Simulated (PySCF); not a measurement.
Screening by computed properties: pick the candidate that meets the target.

Species are written as SMILES; each is one conformer at its optimised geometry, gas phase, non-relativistic unless stated; the electronic structure was computed with PySCF and density fitting.

The conformers computed, where there is a choice (atom-mapped SMILES and torsion angles):
- `[CH3:1][C:2](=[O:3])[c:4]1[cH:5][o:6][cH:7][p:8]1`: C1–C2–C4–C5 180°
- `[CH:1]#[C:2][P@@:3]1(=[O:4])[CH:5]=[C:6]1[O:7][CH3:8]`: C5–C6–O7–C8 -175°
- `[CH3:1][CH2:2][n:3]1[cH:4][p:5][c:6]([CH3:7])[cH:8]1`: C1–C2–N3–C4 -87°
- `[CH2:1]=[C:2]1[CH:3]=[C:4]([S:5][CH3:6])[O:7][SiH2:8]1`: C3–C4–S5–C6 180°

Question: Wanted: HOMO energy between -9 eV and -8.4 eV (wB97X-D/def2-SVPD) and HOMO–LUMO gap above 9.7 eV (wB97X-D/def2-SVPD), at GFN2-xTB geometries. Which candidate meets both?
A. `O=C(c1pcoc1)C`
B. `c1n[nH]cp1`
C. `C#C[P@@]1(=O)C=C1OC`
D. `C=C1C=C(SC)O[SiH2]1`
E. `CCN1C=PC(C)=C1`

Answer: B. Computed values:
| species | HOMO energy | HOMO–LUMO gap |
| --- | --- | --- |
| C#C[P@@]1(=O)C=C1OC | -9.49 eV | 10.20 eV |
| O=C(c1pcoc1)C | -9.16 eV | 9.23 eV |
| c1n[nH]cp1 | -8.88 eV | 9.99 eV |
| CCN1C=PC(C)=C1 | -7.91 eV | 9.49 eV |
| C=C1C=C(SC)O[SiH2]1 | -7.33 eV | 8.23 eV |

Question: Wanted: lowest singlet excitation between 4.3 eV and 5.7 eV (TDDFT wB97X-D/def2-SVPD) and lowest triplet excitation (Tamm–Dancoff) above 3.6 eV (TDA wB97X-D/def2-SVPD), at GFN2-xTB geometries. Which candidate meets both?
A. `[nH]1ncpc1`
B. `C#C[P@@]1(=O)C=C1OC`
C. `C=C1C=C(SC)O[SiH2]1`
D. `CC(=O)C1=COC=P1`

Answer: B. Computed values:
```
            species  lowest singlet excitation  lowest triplet excitation (Tamm–Dancoff)
    CC(=O)C1=COC=P1                    4.05 eV                                   3.36 eV
C=C1C=C(SC)O[SiH2]1                    4.61 eV                                   2.82 eV
C#C[P@@]1(=O)C=C1OC                    5.55 eV                                   4.65 eV
         [nH]1ncpc1                    5.84 eV                                   3.94 eV
```

Question: Wanted: static isotropic polarisability between 70 au and 110 au (wB97X-D/def2-SVPD) and electronic spatial extent ⟨r²⟩ about the centre of nuclear charge below 1200 bohr² (wB97X-D/def2-SVPD), at GFN2-xTB geometries. Which candidate meets both?
A. `CC(=O)c1cocp1`
B. `CCn1cpc(C)c1`
C. `C=C1C=C(SC)O[SiH2]1`
D. `c1n[nH]cp1`

Answer: A. Computed values:
```
            species  static isotropic polarisability  electronic spatial extent ⟨r²⟩ about the centre of nuclear charge
         c1n[nH]cp1                          58.4 au                                                          378 bohr²
      CC(=O)c1cocp1                          84.8 au                                                         1084 bohr²
       CCn1cpc(C)c1                         101.8 au                                                         1290 bohr²
C=C1C=C(SC)O[SiH2]1                         115.3 au                                                         1525 bohr²
```

Timing: 5 timed runs behind this (TDDFT wB97X-D/def2-SVPD; inputs of 8 to 18 atoms) took 21 to 54 s of wall time each (median 44 s), on one thread of various Arm Neoverse and Intel Xeon processors (where recorded). Some hosts were shared with other jobs.
